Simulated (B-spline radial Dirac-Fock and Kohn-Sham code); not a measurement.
# X-ray form factors of einsteinium in several charge states

Level of theory: configuration-average Dirac-Fock orbitals; a radial finite-basis atomic code.

Configurations: Es⁸⁵⁺ [Ne] 3s2 3p2; Es⁸⁶⁺ [Ne] 3s2 3p1; Es⁸⁷⁺ [Ne] 3s2; Es⁸⁹⁺ [He] 2s2 2p6. The first column is f₀ of Es⁸⁵⁺, the others are differences from it.

```
s (Å⁻¹)   Es⁸⁵⁺  Δ Es⁸⁶⁺  Δ Es⁸⁷⁺  Δ Es⁸⁹⁺
      0  14.000   -1.000   -2.000   -4.000
   0.05  13.998   -1.000   -1.999   -3.999
    0.1  13.993   -0.999   -1.997   -3.995
   0.15  13.984   -0.997   -1.994   -3.988
    0.2  13.972   -0.995   -1.989   -3.979
   0.25  13.957   -0.991   -1.983   -3.967
    0.3  13.937   -0.988   -1.976   -3.953
   0.35  13.915   -0.983   -1.967   -3.936
    0.4  13.889   -0.978   -1.957   -3.916
   0.45  13.860   -0.972   -1.945   -3.894
    0.5  13.828   -0.966   -1.933   -3.870
    0.6  13.753   -0.952   -1.904   -3.813
    0.7  13.666   -0.935   -1.870   -3.748
    0.8  13.567   -0.915   -1.832   -3.674
    0.9  13.457   -0.894   -1.789   -3.591
      1  13.335   -0.871   -1.743   -3.501
    1.1  13.203   -0.845   -1.693   -3.404
    1.2  13.062   -0.819   -1.640   -3.300
    1.4  12.754   -0.761   -1.525   -3.076
    1.6  12.417   -0.699   -1.402   -2.834
```

Values without a named source are computed, but for edge energies of neutral atoms, which are taken from tables.
